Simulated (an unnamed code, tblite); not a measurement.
Forces on Cu(CNMe)(vinyl) (C4H6CuN) at its r2SCAN-D4/def2-SVP geometry. Total charge 0; singlet.

The xTB rows come from tblite. Another isomer (singlet) lies 0.66 eV lower at PBE0-D4/def2-TZVP; other spin states weren't run for this one.

GFN1-xTB (tblite), largest force 2.35 eV/Å:

```xyz
12
positions Å, forces eV/Å
C     0.890    0.164   -0.395    1.796    0.925   -1.207
C     2.852    1.190   -1.724    0.387    0.203   -0.262
C    -1.945   -1.298    1.511   -0.784   -0.103    0.319
C    -3.196   -0.794    1.560    0.077   -0.161    0.089
Cu   -0.493   -0.553    0.538   -0.274   -0.186    0.215
N     1.783    0.631   -1.000   -0.883   -0.459    0.597
H     3.761    0.586   -1.580   -0.262    0.107    0.006
H     3.048    2.216   -1.377   -0.103   -0.262   -0.036
H     2.609    1.218   -2.798   -0.005   -0.039    0.281
H    -1.815   -2.221    2.107   -0.268    0.190   -0.046
H    -3.485    0.120    1.021    0.054   -0.408    0.264
H    -4.010   -1.259    2.139    0.265    0.196   -0.220
```

GFN2-xTB (tblite), largest force 1.09 eV/Å:

```
C 0.591 0.373 -0.444
C -0.216 -0.123 0.153
C -1.054 0.237 0.170
C 0.200 -0.318 0.158
Cu 0.874 0.266 -0.460
N -0.163 -0.087 0.112
H -0.311 0.106 0.021
H -0.139 -0.303 -0.023
H -0.030 -0.056 0.328
H -0.236 0.147 -0.027
H 0.135 -0.479 0.287
H 0.349 0.236 -0.274
```

PBE-D4/def2-TZVP (unnamed code), largest force 0.28 eV/Å:

```
C 0.207 0.114 -0.144
C 0.171 0.088 -0.115
C -0.166 -0.072 0.102
C -0.062 0.056 -0.017
Cu -0.095 -0.093 0.094
N -0.167 -0.087 0.113
H -0.046 0.024 -0.003
H -0.017 -0.049 -0.006
H 0.001 -0.008 0.051
H 0.034 0.105 -0.084
H 0.037 -0.114 0.066
H 0.101 0.035 -0.057
```

Wall-clock times with 12 atoms in the input: PBE-D4/def2-TZVP single point in the unnamed code, 3.6 s on 4 threads, on Arm Neoverse V1. Time covers all that its run computed. The hosts were shared, so the times are rough. The unnamed code was a development build.
